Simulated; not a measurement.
The gradient vanishes at this geometry of CH5NSi2, reached from a start meant as CH5NSi2.

```xyz
9

Si    -1.1000    -0.2099    -0.4542
C     -0.3815     0.4944     1.1798
N      0.9194     0.4880     1.1170
Si     1.2380    -0.1995    -0.5162
H     -1.8692    -1.4691    -0.3171
H     -1.9040     0.7428    -1.2554
H     -0.8656     0.8721     2.0880
H      1.9640     0.7474    -1.3902
H      1.9988    -1.4663    -0.4516
```
Charge 0, spin multiplicity 1.

**Question.** A frequency calculation with frozen-core MP2/def2-TZVP, restricted follows. What does it show?

**Answer.** Minimum. Vibrational wavenumbers (cm⁻¹): 151, 370, 434, 452, 570, 590, 652, 682, 716, 765, 844, 918 (the lowest ones). The intended structure (SMILES [SiH3]C1=N[SiH2]1) lies 12.1 kcal/mol higher at this level.
